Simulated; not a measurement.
C₆H₂₁In₃O₃⁺, that is (Me2In-mu-OH)3 with one electron fewer. Total charge 1; doublet. Geometry PBE0-D4/def2-SVP, that of the neutral singlet; atoms count from 1.

```xyz
33

In   -0.643    2.175   -0.177
C     0.417    3.959   -0.789
C    -2.611    1.636    0.501
O     0.722    1.300    1.271
In    0.949   -0.758    1.926
C     3.007   -0.818    2.592
C    -0.992   -1.316    2.665
O     1.080   -1.632   -0.059
In   -0.214   -1.392   -1.786
C     1.103   -1.860   -3.437
C    -2.169   -1.953   -1.087
O    -0.210    0.781   -1.784
H     1.459    3.717   -1.053
H    -0.064    4.419   -1.666
H     0.429    4.703    0.022
H    -2.708    1.828    1.580
H    -3.378    2.219   -0.030
H    -2.790    0.568    0.311
H     1.563    1.769    1.282
H     3.673   -0.388    1.827
H     3.324   -1.855    2.785
H     3.135   -0.246    3.524
H    -1.756   -0.648    2.242
H    -1.029   -1.239    3.762
H    -1.223   -2.352    2.378
H     1.997   -1.767   -0.320
H     2.057   -1.317   -3.336
H     1.319   -2.938   -3.472
H     0.643   -1.574   -4.395
H    -2.397   -2.994   -1.360
H    -2.932   -1.298   -1.531
H    -2.211   -1.861    0.007
H     0.449    1.133   -2.393
```

In the def2 sets In takes a core potential; there is no spin–orbit coupling.

**Question.** Estimate the Mulliken populations of the heavy atoms from the PBE0/def2-SVP orbitals of the program.

**Answer.** 
```json
{"atom": "In1", "charge (e)": "0.70", "spin (α − β)": "0.03"}
{"atom": "C2", "charge (e)": "-0.34", "spin (α − β)": "0.17"}
{"atom": "C3", "charge (e)": "-0.34", "spin (α − β)": "0.13"}
{"atom": "O4", "charge (e)": "-0.55", "spin (α − β)": "0.00"}
{"atom": "In5", "charge (e)": "0.70", "spin (α − β)": "0.03"}
{"atom": "C6", "charge (e)": "-0.34", "spin (α − β)": "0.17"}
{"atom": "C7", "charge (e)": "-0.35", "spin (α − β)": "0.13"}
{"atom": "O8", "charge (e)": "-0.54", "spin (α − β)": "0.01"}
{"atom": "In9", "charge (e)": "0.70", "spin (α − β)": "0.03"}
{"atom": "C10", "charge (e)": "-0.33", "spin (α − β)": "0.21"}
{"atom": "C11", "charge (e)": "-0.35", "spin (α − β)": "0.11"}
{"atom": "O12", "charge (e)": "-0.54", "spin (α − β)": "0.01"}
```
Mulliken values and Mayer orders depend strongly on the basis.

**Question.** Where does the spin sit?

**Answer.** Summed by element: In 0.09, C 0.92, O 0.01, H -0.03, of 1 unpaired in all. Largest on single atoms: C10 0.21, C2 0.17, C6 0.17.

**Question.** And the Mayer bond orders between bonded heavy atoms (over 0.3)?

**Answer.** In1–C2 0.84 (2.16 Å); In1–C3 0.88 (2.15 Å); In1–O4 0.54 (2.17 Å); In1–O12 0.54 (2.17 Å); O4–In5 0.54 (2.17 Å); In5–C6 0.84 (2.16 Å); In5–C7 0.88 (2.15 Å); In5–O8 0.53 (2.17 Å); O8–In9 0.54 (2.17 Å); In9–C10 0.82 (2.16 Å); In9–C11 0.89 (2.15 Å); In9–O12 0.54 (2.17 Å).
